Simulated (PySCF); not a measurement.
**Spinor energies of Po⁴³⁺ (polonium, charge +43)**

Start: [Kr] 4d5; 4d3/2 filled at m_j = -3/2, -1/2, +1/2, +3/2; 4d5/2 filled at m_j = +5/2. Calculated with PySCF 2.14 in an even-tempered Gaussian basis (16 s from 5.5 bohr⁻², ratio 2.8; 14 p from 7.2 bohr⁻², ratio 2.8; 9 d from 7.2 bohr⁻², ratio 2.8; 3 f from 29 bohr⁻², ratio 3): generalised Hartree-Fock with the X2C-1e Hamiltonian and a Gaussian nucleus; one run each with spin-orbit coupling (SO) switched off, then screened by Boettger's factors.

```json
{"spinor shell": "1s1/2", "electrons": "2", "ε, spin-free (eV)": "-95651.7", "ε, screened SO (eV)": "-95604.1", "weight of nominal j (screened SO)": "1.000", "rms radius, screened SO (bohr)": "0.0175"}
{"spinor shell": "2s1/2", "electrons": "2", "ε, spin-free (eV)": "-19074.2", "ε, screened SO (eV)": "-19057.7", "weight of nominal j (screened SO)": "1.000", "rms radius, screened SO (bohr)": "0.0707"}
{"spinor shell": "2p1/2", "electrons": "2", "ε, spin-free (eV)": "-16591.1", "ε, screened SO (eV)": "-18376.9", "weight of nominal j (screened SO)": "1.000", "rms radius, screened SO (bohr)": "0.0596"}
{"spinor shell": "2p3/2", "electrons": "4", "ε, spin-free (eV)": "-16591.1", "ε, screened SO (eV)": "-15909.9", "weight of nominal j (screened SO)": "1.000", "rms radius, screened SO (bohr)": "0.0681"}
{"spinor shell": "3s1/2", "electrons": "2", "ε, spin-free (eV)": "-6178.2", "ε, screened SO (eV)": "-6171.7", "weight of nominal j (screened SO)": "1.000", "rms radius, screened SO (bohr)": "0.178"}
{"spinor shell": "3p1/2", "electrons": "2", "ε, spin-free (eV)": "-5455.1", "ε, screened SO (eV)": "-5867.9", "weight of nominal j (screened SO)": "1.000", "rms radius, screened SO (bohr)": "0.170"}
{"spinor shell": "3p3/2", "electrons": "4", "ε, spin-free (eV)": "-5455.1", "ε, screened SO (eV)": "-5291.7", "weight of nominal j (screened SO)": "1.000", "rms radius, screened SO (bohr)": "0.187"}
{"spinor shell": "3d3/2", "electrons": "4", "ε, spin-free (eV)": "-4739.1", "ε, screened SO (eV)": "-4812.2", "weight of nominal j (screened SO)": "1.000", "rms radius, screened SO (bohr)": "0.162"}
{"spinor shell": "3d5/2", "electrons": "6", "ε, spin-free (eV)": "-4739.1", "ε, screened SO (eV)": "-4684.1", "weight of nominal j (screened SO)": "1.000", "rms radius, screened SO (bohr)": "0.167"}
{"spinor shell": "4s1/2", "electrons": "2", "ε, spin-free (eV)": "-2737.4", "ε, screened SO (eV)": "-2734.7", "weight of nominal j (screened SO)": "1.000", "rms radius, screened SO (bohr)": "0.372"}
{"spinor shell": "4p1/2", "electrons": "2", "ε, spin-free (eV)": "-2467.5", "ε, screened SO (eV)": "-2608.0", "weight of nominal j (screened SO)": "1.000", "rms radius, screened SO (bohr)": "0.370"}
{"spinor shell": "4p3/2", "electrons": "4", "ε, spin-free (eV)": "-2467.5", "ε, screened SO (eV)": "-2410.1", "weight of nominal j (screened SO)": "1.000", "rms radius, screened SO (bohr)": "0.401"}
{"spinor shell": "4d3/2", "electrons": "4", "ε, spin-free (eV)": "-2205.2", "ε, screened SO (eV)": "-2218.4", "weight of nominal j (screened SO)": "0.995", "rms radius, screened SO (bohr)": "0.382"}
{"spinor shell": "4d5/2", "electrons": "1", "ε, spin-free (eV)": "-2205.2", "ε, screened SO (eV)": "-2179.7", "weight of nominal j (screened SO)": "1.000", "rms radius, screened SO (bohr)": "0.390"}
```

```csv
quantity,spin-free,screened SO
E (hartree),-20969.63851,-21016.58112
M_J,5/2,5/2
⟨J²⟩,8.750,8.753
⟨L²⟩,0.000,6.544
⟨S²⟩,8.750,2.857
```

Each row is a mean over spinors that exchange with the open shell spreads.

Breit and QED terms are absent; they matter most for the inner s and p1/2 levels.

Densities and radii are taken from the X2C orbitals without a picture-change correction, which distorts them close to the nucleus.

Without spin-orbit coupling the j labels of p, d and f shells carry no meaning; the spin-free column gives the mean over the occupied spinors of each nl shell.

Time and hardware: of two timed runs behind this, the shorter needed 4.7 s of wall time and the longer 15 s, on one thread of Intel Xeon 6975P-C. The hosts were shared, so the times are rough. Work shared with other runs, such as the integrals, isn't counted.
